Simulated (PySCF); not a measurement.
Start geometry of `C#[C][GaH]/[CH]=[CH]\[GeH3]` from GFN2-xTB (Å):
```
atom  x, y, z in Å
C1     4.0178    1.1757   -0.5489
C2     2.8332    1.0548   -0.3351
Ga3    0.9020    0.8998    0.0031
C4     0.2035   -0.9816    0.1324
C5    -1.0621   -1.3962    0.1526
Ge6   -2.6286   -0.2460    0.0602
H7     5.0524    1.2778   -0.7339
H8     0.1408    2.2658    0.1706
H9     1.0016   -1.7343    0.1786
H10   -1.2775   -2.4636    0.2196
H11   -3.5779   -0.7636   -0.9747
H12   -3.3657   -0.2448    1.3621
H13   -2.2440    1.1567   -0.2881
```

What comes out of this run: PySCF 2.14.0, PBE0-D3(BJ)/def2-SVP geometry optimisation, gas phase?

```
atom  x, y, z in Å
C1     4.015    1.242   -0.367
C2     2.805    1.141   -0.240
Ga3    0.901    0.954   -0.063
C4     0.262   -0.892   -0.021
C5    -1.001   -1.353    0.052
Ge6   -2.660   -0.333    0.097
H7     5.082    1.334   -0.475
H8     0.035    2.245    0.052
H9     1.058   -1.651   -0.047
H10   -1.150   -2.444    0.082
H11   -3.606   -0.881   -0.989
H12   -3.344   -0.519    1.466
H13   -2.401    1.160   -0.151
```

The energy falls by 0.130 eV over 13 energy and gradient evaluations, the largest force component goes from 0.0351 to 3.5e-04 Eh/bohr, and the atoms move by 0.143 Å rms after alignment. The bond that changes most is Ga3–C4 (ends: gallium bonded to 2 C and H; alkene CH carbon), which shortens by 0.058 Å. Bonds longer at the end by more than 0.005 Å: 7 of 12; shorter: 3. Among the angles that change most is C2–Ga3–H8, from 115.2° to 118.4°. Rotational constants go from 6779, 514.4, 483.3 to 7295, 503.9, 474.4 MHz. The orientation of the end geometry is arbitrary; only internal coordinates are fixed.

The run used 155 basis functions and 94 SCF cycles in all. On an Arm Neoverse N1 with one thread, on a shared host, this took 3.1 min and 0.70 GiB of memory at its peak.

PBE0-D3(BJ)/def2-SVP frequencies: not computed here. One conformer, not necessarily the lowest.
